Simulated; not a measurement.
Reactions of CH6SSeSi, SMILES `C[SiH](S)[SeH]`.

Calculated with an electronic-structure code (gas phase, PBE0-D4/def2-TZVP geometries, no zero-point term in ΔE). CCSD(T)/CBS is the MP2 limit (def2-TZVPP, def2-QZVPP) plus CCSD(T) − MP2 in def2-TZVPP, frozen cores. This one scheme is used for every species. def2 core potentials past Kr. For In, Se outer-core shells are correlated without core-valence functions, which leaves a few kJ/mol of doubt a bond. Scalar relativity is left out up to krypton. Each species was taken in one conformer, which may not be the lowest.

```json
{"reaction": "`C[SiH](S)[SeH]` + `[SiH3]N[SiH3]` → `CN([SiH3])[SiH3]` + `S[SiH2][SeH]`", "CCSD(T)/CBS(def2) (kcal/mol)": "22.1"}
{"reaction": "`C[SiH](S)[SeH]` + `N[SiH3]` → `C[SiH](S)N[SiH3]` + H₂Se", "CCSD(T)/CBS(def2) (kcal/mol)": "?"}
{"reaction": "`C[SiH](S)[SeH]` + `O[SiH3]` → `C[SiH](S)O[SiH3]` + H₂Se", "CCSD(T)/CBS(def2) (kcal/mol)": "-13.3"}
{"reaction": "`C[SiH](S)[SeH]` + `[CH3][In]([NH2])[Cl]` → `[CH3][In]([Cl])[SeH]` + `C[SiH](N)S`", "CCSD(T)/CBS(def2) (kcal/mol)": "-21.3"}
```

(1) Fill in the missing values. (An estimate is asked.)

Largest T1 diagnostic: 0.013, for `[CH3][In]([NH2])[Cl]`.

Results:

(1) The calculation gave: `C[SiH](S)[SeH]` + `N[SiH3]` → `C[SiH](S)N[SiH3]` + H₂Se: -0.8 kcal/mol.

Wall-clock times of runs on species here: PBE0-D4/def2-TZVP vibrational analysis (8 runs), 4.5 s to 2.8 min each. They ran on 2 to 4 threads of various AMD EPYC, Arm Neoverse and Intel Xeon processors (where recorded). Some shared hosts; development build.
